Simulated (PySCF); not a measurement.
## Static response to an electric field

C6H10O2.
Geometry (GFN2-xTB, Å), atoms numbered from 1 in this order:
```xyz
18
C6H10O2 angstrom
C     -3.159   -0.418    0.375
C     -1.963   -0.053   -0.495
C     -0.745    0.265    0.343
O     -0.765    0.711    1.460
O      0.375    0.000   -0.340
C      1.613    0.275    0.281
C      2.728    0.740   -0.600
C      2.749   -0.647   -0.027
H     -4.053   -0.521   -0.234
H     -2.980   -1.355    0.895
H     -3.323    0.357    1.119
H     -2.188    0.843   -1.079
H     -1.711   -0.853   -1.192
H      1.494    0.686    1.276
H      3.411    1.477   -0.208
H      2.514    0.843   -1.652
H      3.445   -0.878    0.764
H      2.549   -1.467   -0.699
```

Level: PBE0/def2-SVPD (PySCF), static field, nuclei fixed, core orbitals frozen in the response. The polarisability tensor in these axes (au):

```
x   96.88  0.65 -4.20
y    0.65 65.98  1.15
z   -4.20  1.15 70.51
```

Problem. What are the eigenvalues, a third of the trace, and Δα (Δα² = ½Σ(αi − αj)² over the three pairs)?

Solution. Principal values 65.62, 70.21 and 97.54 au; mean 77.79 au = 11.53 Å³ = 12.83 × 10⁻⁴⁰ C²·m²/J; Δα = 29.89 au (38 % of the mean).

Problem. What is the dipole moment, and where does it point?

Solution. (0.72, -0.65, -1.76) D, 2.01 D in size, pointing from the negative to the positive side. Measured along this direction, the outermost atoms are H11 at the negative end and H16 and H18 at the positive end.

Problem. Along which axes do the principal values lie, and how far do the nuclei extend along each?

Solution. Largest value along (0.99, 0.01, -0.15), where the nuclei span 7.40 Å; middle along (0.14, 0.28, 0.95), 3.23 Å; least along (-0.06, 0.96, -0.27), 2.66 Å. The response follows the extents in order.

Problem. What depolarisation ratio follows for Rayleigh scattering of linearly polarised light, taking the static tensor?

Solution. ρ = 3Δα²/(45ᾱ² + 4Δα²) = 2680.7/(272313 + 3574.3) = 0.00972.

Problem. Find the Langevin capture rate constant for O2+ (31.990 u) meeting this molecule (114.068 u), k = 2.342 × 10⁻⁹ cm³/s × √(α in Å³ / reduced mass in u).

Solution. The reduced mass is 24.98 u, so k = 1.59 × 10⁻⁹ cm³/s. The formula leaves out the permanent dipole, which adds to the capture rate.

Problem. What would n − 1 = 2πNα be for an ideal gas of these molecules at 350 K and 1 atm, electronic part alone?

Solution. N = p/kT = 2.0968 × 10¹⁹ cm⁻³, so n − 1 = 2π × N × 11.53 × 10⁻²⁴ cm³ = 1519 × 10⁻⁶ at long wavelengths, for an ideal gas.

Problem. Orientational against electronic polarisability at 298 K (dilute gas, rigid molecules)?

Solution. In Gaussian units μ²/3kT = 32.84 Å³ against 11.53 Å³, a ratio of 2.85; the Debye molar polarisation (4π/3)N_A(α + μ²/3kT) is 111.9 cm³/mol, leaving out the vibrational part.

Geometry: GFN2-xTB, one conformer, isolated molecule.

Cost: the TDDFT PBE0/def2-SVPD run behind this (18 atoms in its input) took 54 s on one thread of Arm Neoverse V1, with a peak memory of 0.94 GiB. The host was shared with other jobs, which can slow a run.
